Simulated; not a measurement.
Cartesian coordinates in Å:
```
C -1.528 -0.306 0.073
C -0.119 -0.153 -0.457
C 0.984 -0.348 0.595
O 1.318 0.962 1.051
Sb 0.580 1.911 -0.542
H -2.278 -0.007 -0.662
H -1.726 -1.349 0.343
H -1.684 0.296 0.974
H 0.036 -0.732 -1.368
H 1.865 -0.826 0.144
H 0.662 -0.962 1.447
H 1.891 1.513 -1.597
```

The species carries charge 0 and has multiplicity 1. Sb: def2 effective core potential.

**Question.** List the PBE0/def2-TZVPP orbital energies in eV. (Estimate.)

**Answer.** The program gave: Occupied: -522.12, -279.33, -278.57, -278.13, -157.01, -108.62, -108.51, -108.39, -36.24, -36.16, -36.08, -36.01, -35.93, -27.54, -21.70, -18.74, -17.04, -14.49, -13.39, -12.39, -12.06, -11.34, -10.69, -10.32, -8.81, -8.16, -7.32, -6.95. Lowest empty: -1.57, -0.05, 1.04, 1.77, 2.10, 2.61, 2.72, 3.31.
